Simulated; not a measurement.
## Reading a saddle point

A first-order saddle point of BNH$_{4}$F$_{2}$, singlet, PBE0-D4/def2-TZVP, with one imaginary mode of 1475i cm⁻¹:

| atom | x (Å) | y (Å) | z (Å) |
| --- | --- | --- | --- |
| B1 | -0.2213 | -0.3678 | -0.5134 |
| H2 | 0.5175 | 0.5961 | -1.2706 |
| F3 | 0.3800 | -1.5521 | -0.7453 |
| F4 | -1.5077 | -0.2169 | -0.8876 |
| H5 | 0.5943 | 0.8137 | -0.2672 |
| N6 | 0.1207 | 0.2627 | 0.8605 |
| H7 | -0.6294 | 0.7166 | 1.3609 |
| H8 | 0.7460 | -0.2523 | 1.4628 |

Basis: def2-TZVPP and def2-QZVPP; cores frozen in the correlated methods. Extrapolation: Hartree–Fock as exp(−7.88 √X), correlation as X^−2.97.

(1) Which contacts change along the imaginary mode, and what lies on either side? (A judgement: the text doesn't fix the answer.)

(2) Which side is lower, and how far does the saddle lie above each? (An estimate is asked for; the value comes from the calculation.)

The T1 diagnostic stays at or below 0.012. The end structure is not quite a true minimum (one mode of 28i cm⁻¹).

Answers

(1) The calculation gives: The step is BHF₂ ([F][BH][F]) + NH₃ → BNH₂F₂ ([NH2][B]([F])[F]) + H₂, with the molecules in contact on both sides. Shortening one way: B1–N6, H2–H5; lengthening the same way: B1–H2, H5–N6.
```csv
pair,one side (Å),saddle (Å),other side (Å)
B1–N6,1.67,1.55,1.39
H2–H5,2.61,1.03,0.75
B1–H2,1.21,1.43,3.10
H5–N6,1.01,1.34,3.36
```

(2) The calculation gives: The side with B1–N6, H2–H5 short is lower by 14.9 kJ/mol; the saddle lies 197.0 kJ/mol above it and 182.1 kJ/mol above the other (CCSD(T) at an estimated basis limit (MP2 extrapolated from triple and quadruple zeta, plus CCSD(T) − MP2 in triple zeta); electronic energies).

The step is the kind of exchange with an N–H group that builds nitride films in atomic layer and chemical vapour deposition.

Labels in which every atom is bracketed show which atoms are joined, not bond orders.

For scale, one of the runs: CCSD(T)/def2-TZVPP, 180 basis functions, launched by `dft run in.yaml --threads 2 --pin off --events-out ev --progress --plain --max-ram 4352MiB`. The run took 51 s on 2 CPU threads of an Arm Neoverse V2 (shared host), with 1.9 GiB of host memory at its peak.
